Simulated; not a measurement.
Ionisation ladder of iridium, from Ir LXVII to Ir LXXVII. Each ion is in the ground configuration listed by NIST, and IE = E(next ion) - E(this ion), with E = 0 for the bare nucleus. Calculated with a radial shooting solver on a logarithmic mesh with Libxc functionals: scalar-relativistic Kohn-Sham, PBE, spin-polarised, spherical densities, finite nucleus; open shells are filled with parallel spins first (spin-orbit coupling, left out, can overturn this in heavy ions); Fermi nuclear charge, rms radius 5.4032 fm.

| species | configuration | IE, Delta-SCF (eV) | -e(HOMO) (eV) | HOMO | <r> HOMO (bohr) | IE, NIST (eV) | kind | error (eV) |
|---|---|---|---|---|---|---|---|---|
| Ir LXVII | [Ne] 3s1 | 7876.0 | 7818.5 | 3s up | 0.174 | 7850 | theory | +26.0 |
| Ir LXVIII | [Ne] | 17539.3 | 17374.0 | 2p | 0.0650 | 17040 | theory | +499.3 |
| Ir LXIX | [He] 2s2 2p5 | 17884.7 | 17720.5 | 2p down | 0.0646 | 17390 | theory | +494.7 |
| Ir LXX | [He] 2s2 2p4 | 18224.1 | 18063.3 | 2p down | 0.0643 | 17770 | theory | +454.1 |
| Ir LXXI | [He] 2s2 2p3 | 18682.6 | 18510.8 | 2p up | 0.0638 | 18120 | theory | +562.6 |
| Ir LXXII | [He] 2s2 2p2 | 19037.9 | 18867.2 | 2p up | 0.0634 | 20210 | theory | -1172.1 |
| Ir LXXIII | [He] 2s2 2p1 | 19387.0 | 19219.7 | 2p up | 0.0631 | 20650 | theory | -1263.0 |
| Ir LXXIV | [He] 2s2 | 21256 | 21122 | 2s | 0.0707 | 21200 | theory | +56.4 |
| Ir LXXV | [He] 2s1 | 21609 | 21472 | 2s up | 0.0704 | 21556.6 | theory | +52.0 |
| Ir LXXVI | [He] | 86757 | 86213 | 1s | 0.0174 | 86442.4 | theory | +314.6 |
| Ir LXXVII | 1s1 | 88252 | 87704 | 1s up | 0.0173 | 88114 | theory | +138.9 |

Reference values: NIST Atomic Spectra Database (exp. = measured, semi-emp. = semi-empirical, theory = theoretical value adopted there). Errors are taken from the NIST values before rounding. The ionisation energy per charge of the ion left behind rises most, in proportion, at Ir LXXVI ([He]), from 288.11 to 1141.5 eV. Open shells are spherical and high-spin; term and fine-structure splittings are not resolved. Spin-orbit splitting is averaged out at the scalar-relativistic level.

Cost: 11 timed runs behind this took 0.03 to 0.08 s of wall time each (median 0.06 s), on one thread (processor not recorded).
